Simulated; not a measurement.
Harmonic frequencies (cm⁻¹) at PBE0-D4/def2-TZVP from the program: 67, 97, 124, 157, 232, 272, 350, 487, 502, 678, 697, 716, 732, 865, 906, 930, 935, 941, 2191, 2210, 2232, 2241, 3900, 3901.

Each molecule was computed in one conformer, which needn't be the lowest.

(1) Which molecule is it?
A. `O[SiH2][GeH2][OH]`
B. `[OH][GeH]([OH])[SiH3]`
C. `O[SiH2][O][GeH3]`
D. `O[SiH](O)[GeH3]`

Results:

(1) B.

Wall-clock times of runs on species here: PBE0-D4/def2-TZVP vibrational analysis (4 runs), 80 s to 1.9 min each. They ran on 4 threads of various Arm Neoverse and Intel Xeon processors. Shared hosts; development build.
